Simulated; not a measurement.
All-electron atom: Es LVII in [Kr] 4d7 (the NIST ground configuration). Calculated with a radial shooting solver on a logarithmic mesh with Libxc functionals: scalar-relativistic Kohn-Sham, PBE, spin-polarised, spherical densities, finite nucleus; open shells are filled with parallel spins first (spin-orbit coupling, left out, can overturn this in heavy ions); Fermi nuclear charge, rms radius 5.85 fm (estimated from 0.836 A^(1/3) + 0.57 fm).

Normalised radial functions P(r) = r R(r), r in bohr:

```
   r/bohr * 4s up, o 4p down, + 4d down (the largest magnitude, 2.31, reaches the edge; | marks zero, & curves that meet)
 0.000647                             &   *
 0.000816                             &   *
 0.001037                             &    *
 0.001319                             &    *
 0.001676                             &     *
 0.002114                             +o     *
 0.002688                             +o     *
 0.003417                             +o      *
 0.004309                             + o     *
 0.005477                             +  o    *
 0.006963                             +   o  *
 0.008852                             +    &
  0.01116                             |+ *   o
  0.01419                            *|+      o
  0.01804                        *    | +       o
  0.02275                    *        |  +       o
  0.02892                 *           |    +      o
  0.03677                  *          |       + o
  0.04674                      *      |    o     +
  0.05895                          o  |*            +
  0.07494                  o          |          *    +
  0.09526             o               |              + *
   0.1201               o             |        +   *
   0.1527                          &  *
   0.1942            *+               |            o
   0.2468  *  +                       |                        o
   0.3113     &                       |                        o
   0.3957             + *             |               o
    0.503                      + *    |      o
   0.6344                           +*| o
   0.8064                             &
```

4s up: eigenvalue -4472.8 eV, 3 radial nodes at r = 0.0134, 0.0569, 0.152 bohr, <r> = 0.266 bohr, 90 % of the charge inside 0.377 bohr. 4p down: eigenvalue -3953.0 eV, 2 radial nodes at r = 0.0546, 0.160 bohr, <r> = 0.283 bohr, 90 % of the charge inside 0.404 bohr. 4d down: eigenvalue -3530.3 eV, 1 radial node at r = 0.145 bohr, <r> = 0.282 bohr, 90 % of the charge inside 0.410 bohr.

The calculation behind this took 0.2 s (wall time) on one thread (processor not recorded).
